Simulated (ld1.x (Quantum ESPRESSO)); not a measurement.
Logarithmic derivatives: argon (Ar), TM

ld1.x (Quantum ESPRESSO) 7.5 input, shortened:

```
&input
   title='Ar', zed=18., rel=0, dft='PBESOL', iswitch=3,
   config='[Ne] 3s2 3p4'
 /
 &inputp
   pseudotype=2, tm=.true., lloc=-1, rcloc=0.40,
   nlcc=.true., rcore=0.20
 /
2
2S  1  0   2.00   0.00  0.30  0.30  0.0
2P  2  1   6.00   0.00  0.45  0.45  0.0
 &test
   configts(1)='2s2 2p6 3s2 3p4'
 /
```

Occupied shells without a wave of their own: 3p, 3s. They enter only through the test configuration that unscreens the potential, and ld1.x also counts them in the model core charge.

The phase is arctan(r·u′/u) with u = r·R(r), unwrapped; energies in Ry, scanned from -26 to 5 Ry. A pole is an energy at which the radial function vanishes at the test radius. The pseudo phase is shifted by a multiple of π to meet the all-electron one at the reference energy, and phase errors are pseudo minus all-electron; the curves can meet again beyond the range given. Levels narrower than the energy grid can be missing from the lists of poles.

| channel | radius (bohr) | reference energy (Ry) | poles, all-electron | poles, pseudo | unbroken range about the reference energy with phases within 0.05 rad | phase error 1 Ry above the reference energy (rad) |
| --- | --- | --- | --- | --- | --- | --- |
| s | 0.50 | -23.83 | 0.41 | 0.09 | the whole range | -0.000 |
| p | 0.50 | -19.08 | -3.78 | -3.61 | the whole range | +0.000 |

A Bessel basis up to 400 Ry misses an occupied level by 0.30 Ry, so cutoffs and ghosts were not judged. ld1.x takes every shell without a wave as core, so the model core holds the 3p, 3s electrons as well and exchange and correlation see them twice. This cancels in the reference configuration, but the file is broken for other ones, and its errors say nothing about a proper core correction.

Phases in the s channel:

```
E (Ry)  all-electron  pseudo
-26.00        -0.632  -0.632
-25.20        -0.721  -0.721
-24.40        -0.801  -0.801
-23.60        -0.874  -0.874
-22.80        -0.940  -0.940
-22.00        -0.998  -0.998
-21.20        -1.051  -1.051
-20.40        -1.098  -1.098
-19.60        -1.140  -1.141
-18.80        -1.179  -1.179
-18.00        -1.213  -1.214
-17.20        -1.245  -1.245
-16.40        -1.273  -1.274
-15.60        -1.299  -1.300
-14.80        -1.323  -1.324
-14.00        -1.345  -1.346
-13.20        -1.366  -1.367
-12.40        -1.385  -1.386
-11.60        -1.402  -1.403
-10.80        -1.418  -1.420
-10.00        -1.434  -1.435
 -9.20        -1.448  -1.449
 -8.40        -1.461  -1.463
 -7.60        -1.474  -1.476
 -6.80        -1.486  -1.488
 -6.00        -1.497  -1.499
 -5.20        -1.508  -1.510
 -4.40        -1.518  -1.520
 -3.60        -1.528  -1.530
 -2.80        -1.537  -1.540
 -2.00        -1.546  -1.549
 -1.20        -1.555  -1.557
 -0.40        -1.563  -1.566
  0.40        -1.571  -1.574
  1.20        -1.578  -1.582
  2.00        -1.586  -1.589
  2.80        -1.593  -1.596
  3.60        -1.600  -1.603
  4.40        -1.607  -1.610
```

Cost: the run behind this took 0.79 s of wall time on one thread (processor not recorded).
